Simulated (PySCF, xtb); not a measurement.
Si(F)2(NCO)(OH) (CHF₂NO₂Si), SMILES O=C=N[Si](O)(F)F.

GFN2-xTB run with xtb at its own geometry gives an orbital gap of 6.65 eV and a dipole moment of 2.80 D.

The structure is a stationary point at PBE-D3(BJ)/def2-SVP. This is a generated structure with no PubChem entry under its InChIKey; it may be hypothetical. The values are those of a single conformer.

### Question
What does PBE/def2-TZVP run with PySCF give? (An estimate is asked for; the answer gives what the named calculation found.)

### Answer
gap 7.00 eV (levels -8.03 and -1.04 eV), dipole 2.10 D.
